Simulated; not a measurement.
Correlation energies from several functionals, in hartree. Species: Be [He] 2s2; Cu [Ar] 3d10 4s1; Bh [Rn] 5f14 6d5 7s2; As10+ [Ar] 3d5; Co4+ [Ar] 3d5. Calculated with a radial shooting solver on a logarithmic mesh with Libxc functionals: non-relativistic Kohn-Sham, r2SCAN, spin-polarised, spherical densities, point nucleus; meta-GGA in the generalised Kohn-Sham scheme. Every spin shell is full or empty, so the densities are truly spherical. Functionals are evaluated on that one density, not self-consistently.

functional         Be       Cu       Bh    As10+      Co4+
PW92         -0.22430  -2.5449  -11.541  -2.2613   -2.0656
VWN5         -0.22504  -2.5572  -11.586  -2.2721   -2.0760
PZ           -0.22402  -2.5400  -11.552  -2.2487   -2.0531
PBE         -0.085823  -1.3434  -6.9797  -1.1089   -1.0450
PBEsol       -0.10472  -1.5406  -7.7621  -1.2780   -1.2018
AM05         -0.19653  -2.3420  -10.945  -2.0836   -1.8988
TPSS        -0.087199  -1.3460  -6.9725  -1.1140   -1.0495
revTPSS     -0.092748  -1.3687  -7.0226  -1.1281   -1.0658
r2SCAN      -0.083186  -1.3718  -7.0476  -1.1031   -1.0405
Tao-Mo      -0.064501  -1.2797  -6.8546  -1.0532  -0.98809

Timing: 5 timed runs behind this took 0.15 to 0.54 s of wall time each (median 0.23 s), on one thread (processor not recorded).
